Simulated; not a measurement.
Calculated with an electronic-structure code (gas phase, PBE0-D4/def2-TZVP geometries, no zero-point term in ΔE). CCSD(T)/CBS adds triple-zeta CCSD(T) − MP2 to the extrapolated MP2 energy (def2 sets, frozen cores). Functionals use def2-TZVPP. B3LYP here is the variant with VWN-RPA as its local correlation; programs differ in this. HSE06 is defined as in plane-wave codes. def2 core potentials past Kr. For W outer-core shells are correlated without core-valence functions, which leaves a few kJ/mol of doubt a bond. One conformer a species, not always the lowest.

Reaction (substitution at a C–C bond): `CC1(C)C=CC=C1` + `[OH][W]([OH])([OH])([OH])=[S]` → `C[O][W]([OH])([OH])([OH])=[S]` + `CC1C=CC=C1`

`CC1(C)C=CC=C1`:

Z-matrix (Å, degrees):
```
C
C 1 1.532
H 1 1.092 2 110.8
H 1 1.093 2 110.5 3 120.3
H 1 1.093 2 110.5 3 -120.3
C 2 1.532 1 110.2 3 -180.0
C 2 1.504 1 111.2 3 56.3
C 2 1.504 1 111.2 3 -56.3
H 6 1.092 2 110.8 1 -180.0
H 6 1.093 2 110.5 1 59.7
H 6 1.093 2 110.5 1 -59.7
C 7 1.339 2 110.2 1 -118.4
H 7 1.083 2 123.0 1 61.6
C 8 1.339 2 110.2 1 118.4
H 8 1.083 2 123.0 1 -61.6
H 12 1.083 7 126.3 2 -180.0
H 14 1.083 8 126.3 2 180.0
```

`[OH][W]([OH])([OH])([OH])=[S]`:

Cartesian coordinates in Å:
```
O 1.207 -1.466 -0.274
W 0.054 -0.108 0.332
O -0.812 1.572 -0.001
O 1.526 1.060 0.565
O -1.300 -0.664 -0.915
S -0.567 -0.812 2.236
H 1.689 -1.466 -1.105
H -1.694 1.488 -0.376
H 1.378 2.004 0.463
H -1.481 -1.609 -0.924
```

`C[O][W]([OH])([OH])([OH])=[S]`:

Cartesian coordinates in Å:
```
C -1.321 1.682 -0.399
O -0.276 1.152 0.367
W 0.751 -0.397 0.322
O -0.450 -1.349 1.471
O 1.035 -2.154 -0.403
O 1.034 0.026 -1.518
S 2.464 0.090 1.485
H -2.251 1.139 -0.204
H -1.456 2.732 -0.133
H -1.069 1.601 -1.461
H -0.638 -0.942 2.323
H 0.896 -2.864 0.231
H 1.280 -0.715 -2.080
```

`CC1C=CC=C1`:

```xyz
14

C     0.201   -1.622   -0.760
C    -0.459   -0.495    0.030
C    -0.659    0.768   -0.748
C    -0.084    1.792   -0.100
C     0.533    1.294    1.127
C     0.329   -0.029    1.214
H    -0.410   -1.905   -1.620
H     0.337   -2.508   -0.136
H     1.181   -1.307   -1.125
H    -1.442   -0.848    0.382
H    -1.191    0.813   -1.689
H    -0.071    2.826   -0.420
H     1.067    1.908    1.841
H     0.668   -0.687    2.004
```

```
             level  ΔE (kJ/mol)  difference from CCSD(T)/CBS
        r2SCANh-D4         35.7                         -5.3
          HSE06-D4         35.0                         -6.0
           ωB97X-V         35.7                         -5.3
            B2PLYP         30.9                        -10.1
             B3LYP         25.1                        -15.9
      MP2/def2-SVP         37.7                         -3.3
     HF/def2-TZVPP         26.3                        -14.7
   CCSD/def2-TZVPP         37.9                         -3.1
SCS-MP2/def2-QZVPP         40.9                         -0.1
     MP2/CBS(def2)         46.9                          5.9
       CCSD(T)/CBS         41.0                            0
```

Largest T1 diagnostic among the species: 0.022, so the coupled-cluster value is less sure than usual.

Leaving LDA and LC-ωPBE aside and taking each functional with its dispersion term where it has one, the values, not all of them listed here, spread over 11.3 kJ/mol, from BLYP-D4 to ωB97M-V. LDA lies +5.9 kJ/mol from PBE without D4. From BLYP to BHLYP (50 % exact exchange), in def2-TZVPP and without D4, ΔE moves by +7.7 kJ/mol.

CCSD(T)/CBS has its own doubt, a few kJ/mol and more with outer-core shells, so smaller differences from it don't rank the levels.

Wall-clock times of runs on species here (10 to 17 atoms): BLYP-D4/def2-TZVPP single point (4 runs), 2.4 to 8 s each on 2 to 4 threads, plus one NVIDIA H100 GPU for 3 of the runs; wB97X-V/def2-TZVPP single point (4 runs), 2.8 to 19 s each on 2 to 4 threads, plus one NVIDIA H100 GPU for 3 of the runs; PBE0-D4/def2-TZVPP single point (4 runs), 2.8 to 9.5 s each on 2 to 4 threads, plus one NVIDIA H100 GPU for 3 of the runs; B97M-V/def2-TZVPP single point (4 runs), 4.5 to 17 s each on 2 to 4 threads, plus one NVIDIA H100 GPU for 3 of the runs; CCSD(T)/def2-TZVPP single point (4 runs), 10 s to 19 min each on 2 to 4 threads, plus one NVIDIA H100 GPU for 3 of the runs; PBE0-D4/def2-TZVP vibrational analysis (3 runs), 58 s to 8.7 min each on 2 to 4 threads, plus one NVIDIA H100 GPU for 2 of the runs. They ran on AMD EPYC or AMD EPYC 7R13 (where recorded). Some hosts and some GPUs were shared with other jobs. The program was a development build.
